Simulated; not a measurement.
The numbers below are computed, except where a source is named.
Am II, configuration [Hg] 5f7 6p5.75 7s1 6f0.25 (fractional occupations, a model configuration).

Code: a radial shooting solver on a logarithmic mesh with Libxc functionals. Model: scalar-relativistic Kohn-Sham, LDA (Slater exchange, VWN5 correlation), spin-polarised, spherical densities, finite nucleus; open shells are filled with parallel spins first (spin-orbit coupling, left out, can overturn this in heavy ions); Fermi nuclear charge, rms radius 5.9048 fm.

Energy parts (eV):
part                       energy
total                  -825893.95
kinetic                 983044.04
electron-nucleus      -2101303.22
Hartree                 305578.52
exchange-correlation    -13213.29

Orbitals (lengths in bohr, moments of r in powers of bohr; r(90%) holds 90 % of the orbital's charge):
| orbital | occ. | eigenvalue (eV) | r(90%) | <r^4> | <1/r> |
|---|---|---|---|---|---|
| 1s up | 1 | -125316.1 | 0.0242 | 1.653e-07 | 129.8 |
| 1s down | 1 | -125316.1 | 0.0242 | 1.653e-07 | 129.8 |
| 2s up | 1 | -23731.94 | 0.0855 | 0.00002227 | 30.64 |
| 2s down | 1 | -23731.89 | 0.0855 | 0.00002227 | 30.64 |
| 2p up | 3 | -19512.90 | 0.0840 | 0.00002090 | 25.16 |
| 2p down | 3 | -19512.85 | 0.0840 | 0.00002090 | 25.16 |
| 3s up | 1 | -6059.161 | 0.207 | 0.0007840 | 11.27 |
| 3s down | 1 | -6058.443 | 0.207 | 0.0007839 | 11.27 |
| 3p up | 3 | -4896.541 | 0.218 | 0.0009562 | 9.734 |
| 3p down | 3 | -4895.797 | 0.218 | 0.0009561 | 9.735 |
| 3d up | 5 | -3932.115 | 0.206 | 0.0007410 | 8.999 |
| 3d down | 5 | -3931.512 | 0.206 | 0.0007408 | 8.999 |
| 4s up | 1 | -1576.745 | 0.435 | 0.01559 | 4.931 |
| 4s down | 1 | -1576.201 | 0.435 | 0.01559 | 4.930 |
| 4p up | 3 | -1197.164 | 0.475 | 0.02197 | 4.303 |
| 4p down | 3 | -1196.657 | 0.475 | 0.02196 | 4.302 |
| 4d up | 5 | -831.0352 | 0.503 | 0.02732 | 3.887 |
| 4d down | 5 | -830.4802 | 0.503 | 0.02728 | 3.887 |
| 4f up | 7 | -449.0648 | 0.515 | 0.02984 | 3.548 |
| 4f down | 7 | -448.2957 | 0.515 | 0.02972 | 3.548 |
| 5s up | 1 | -361.3285 | 0.884 | 0.2696 | 2.250 |
| 5s down | 1 | -358.9204 | 0.882 | 0.2671 | 2.257 |
| 5p up | 3 | -241.8595 | 1.01 | 0.4499 | 1.931 |
| 5p down | 3 | -238.8275 | 1.00 | 0.4449 | 1.938 |
| 5d up | 5 | -120.6161 | 1.20 | 0.9061 | 1.608 |
| 5d down | 5 | -116.9930 | 1.20 | 0.8978 | 1.615 |
| 5f up | 7 | -12.1968 | 2.14 | 10.65 | 1.027 |
| 5f down | 0 | -8.5337 | 2.29 | 15.44 | 1.000 |
| 6s up | 1 | -60.5654 | 1.96 | 6.527 | 0.9577 |
| 6s down | 1 | -56.8517 | 1.98 | 6.800 | 0.9485 |
| 6p up | 3 | -32.3129 | 2.49 | 16.85 | 0.7504 |
| 6p down | 2.75 | -29.3459 | 2.54 | 18.27 | 0.7355 |
| 6d up | 0 | -8.9245 | 4.36 | 154.2 | 0.4466 |
| 6d down | 0 | -7.2365 | 4.74 | 217.1 | 0.4186 |
| 6f up | 0.25 | -1.8296 | 15.3 | 22310 | 0.1125 |
| 6f down | 0 | -1.6775 | 16.3 | 29650 | 0.1022 |
| 7s up | 1 | -10.8265 | 5.08 | 287.7 | 0.3534 |
| 7s down | 0 | -9.4989 | 5.34 | 349.2 | 0.3393 |
| 7p up | 0 | -6.2853 | 6.91 | 981.3 | 0.2612 |
| 7p down | 0 | -5.4374 | 7.51 | 1355 | 0.2416 |
| 7f up | 0 | -0.9640 | 26.1 | 199500 | 0.07692 |
| 7f down | 0 | -0.8759 | 28.2 | 270800 | 0.06901 |

The highest occupied level is 6f up at -1.830 eV. The configuration is held as typed, so some empty levels lie below it. Summed over all electrons, <r^2> = 99.86 bohr^2, which gives a Langevin (diamagnetic) susceptibility term of -79.1 x 10^-6 cm^3/mol. The spin density at the nucleus is 217.4 e/bohr^3 (1s 0.4, 2s -3.2, 3s -15.3, 4s 11.4, 5s -66.2, 6s 46.2, 7s 244.2). Spin moment in Bohr magnetons: 8.5.

The run behind this took 0.41 s on one thread (processor not recorded).
